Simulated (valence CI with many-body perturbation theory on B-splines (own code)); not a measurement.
Rg XCVIII: what the settings do

Computed by configuration interaction combined with many-body perturbation theory (CI+MBPT): four valence electrons over a frozen Dirac-Fock core [Ne], radial functions for each j: 6 s, 6 p, 5 d, 3 f, 1 g, with the one-electron correlation potential Σ1, the two-electron term Σ2, the three-electron term Σ3, Breit, model QED; selected CI, second order for the rest, scaled by the run's own slope (own B-spline code, finite nucleus).

The last digits are not significant, and no measured levels were compared; by estimate large intervals hold to a few tenths of a per cent, small ones and those within an open d or f shell to about a per cent. The start configuration was taken from a lighter ion of the sequence.

The reference run has the lowest level (3s^2 3p1/2^2) J=0 and an ionisation energy of 18852.5 eV. Its largest variational space holds 9992 state functions.

Levels are named by their leading jj configuration (3d3/2^4 stands for four electrons in 3d with j = 3/2), which in mixed levels can hold well under half, so a name can repeat and another be missing.

Reference levels: (3s^2 3p1/2 3p3/2) J=1 22842, (3s^2 3p1/2 3p3/2) J=2 22945, (3s 3p1/2^2 3p3/2) J=2 25492, (3s 3p1/2^2 3p3/2) J=1 25771, (3s^2 3p1/2 3d3/2) J=2 25816, (3s^2 3p1/2 3d3/2) J=1 26574, (3s 3p1/2^2 3d3/2) J=1 28541, (3s 3p1/2^2 3d3/2) J=2 28653, (3s^2 3p1/2 3d5/2) J=2 30316, (3s^2 3p1/2 3d5/2) J=3 30356, (3s 3p1/2^2 3d5/2) J=3 32976, (3s 3p1/2^2 3d5/2) J=2 33189 × 10³ cm⁻¹.

Question: Rank these changes by the mean size of the shift of these levels, smallest first.
A. box radius (bohr) 0.86008 → 1.28
B. box radius (bohr) 0.86008 → 0.38
C. Breit term on → off

Answer: A (1.9 cm⁻¹), B (970 cm⁻¹), C (210000 cm⁻¹).

Run times: 4 timed runs behind this needed 9.6 to 11 s of wall time each, on one thread of Arm Neoverse V2. The hosts were shared, so the times are rough.
